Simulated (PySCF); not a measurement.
Input for PySCF:
```python
from pyscf import gto, scf, dft

mol = gto.Mole()
mol.atom = '''
    C     1.63329168    0.46811167    0.49427210
    C     0.58289591   -0.40401390   -0.17859695
    C    -0.61502083   -0.76356325    0.71752621
    C    -1.42535077    0.23529717   -0.11773306
    N    -0.33287453    0.29223525   -1.09227127
    H     2.17312641   -0.10573545    1.24432710
    H     1.16447467    1.32193809    0.98098488
    H     2.34658693    0.83458213   -0.24184345
    H     1.06865232   -1.25151896   -0.67534560
    H    -0.94872047   -1.79172824    0.61142090
    H    -0.50042017   -0.52176878    1.77140424
    H    -1.63473446    1.17482466    0.40601390
    H    -2.35299520   -0.13826526   -0.55683415
    H    -0.04074414    1.21703494   -1.38703860
'''
mol.basis = 'def2-svpd'
mol.verbose = 4
mol.max_memory = 1800
mol.build()

mf = dft.RKS(mol)
mf.xc = 'pbe'
mf = mf.density_fit(auxbasis='def2-universal-jkfit')
mf.kernel()
```

**Question.** What does this run give for the HOMO energy, total energy, number of basis functions, HOMO-LUMO gap, dipole moment, Mulliken (on the basis functions themselves) charges in atom order?

**Answer.** 
```json
{
  "HOMO energy": "-4.90 eV",
  "total_energy": "-212.129276 Ha",
  "number_of_basis_functions": "172",
  "HOMO-LUMO gap": "4.99 eV",
  "dipole_moment": "1.25 D",
  "Mulliken (on the basis functions themselves) charges in atom order": "C1 0.71, C2 -0.17, C3 0.36, C4 0.82, N5 -0.39, H6 0.03, H7 -0.09, H8 0.00, H9 -0.44, H10 -0.10, H11 -0.23, H12 -0.07, H13 -0.32, H14 -0.10"
}
```

The Mulliken charges are an artefact of the diffuse functions in def2-SVPD, which overlap neighbouring atoms: the positive carbons and negative hydrogens don't show the molecule's real polarity.
